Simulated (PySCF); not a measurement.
## Energy profile

The step: CH₃BF₂ ([CH3][B]([F])[F]) → CH₂BF ([CH2][B][F]) + HF; bonds formed: F2–H4; bonds broken: B1–F2, C3–H4 (atoms numbered as in the saddle structure below).

```
7
angstrom
B 0.1559 -0.1889 0.7126
F 1.3216 -0.9361 -0.3906
C -0.7131 0.3980 -0.2424
H 0.8818 -0.1270 -0.8198
F 0.6708 -0.2887 1.8946
H -0.9842 -0.1068 -1.1644
H -1.3331 1.2496 0.0101
```

Electronic energies by CCSD(T) at an estimated basis limit (MP2 extrapolated from triple and quadruple zeta, plus CCSD(T) − MP2 in triple zeta), on PBE0-D4/def2-TZVP structures; CH3BF2, closed shell; no counterpoise correction. Program: PySCF 2.14 with density fitting (its default auxiliary sets; JK sets also for MP2 and CCSD(T)). Basis: def2-TZVPP and def2-QZVPP. Cores are frozen in the correlated methods. Extrapolation: Hartree–Fock as exp(−7.88 √X), correlation as X^−2.97.

(1) Give the profile in eV, counted from the start structure. (To be estimated.)

No T1 diagnostic of these runs exceeds 0.014.

Answers

(1) Computed:
```
                                                                                       point     eV
                                                                             start structure  0.000
                                                                                      saddle  4.165
                                                                               end structure  3.778
separated: CH2BF (linked as [CH2][B][F]; B1, C3, F5, H6, H7; singlet) + HF (F2, H4; singlet)  4.086
```

For scale, one of the runs: CCSD(T)/def2-TZVPP, 166 basis functions, launched by `OMP_NUM_THREADS=4 python run.py`. Time: 2.6 min of wall clock on 4 CPU threads of a Oxide Virtual Turin-like; the host was shared. Peak host memory: 1.6 GiB.
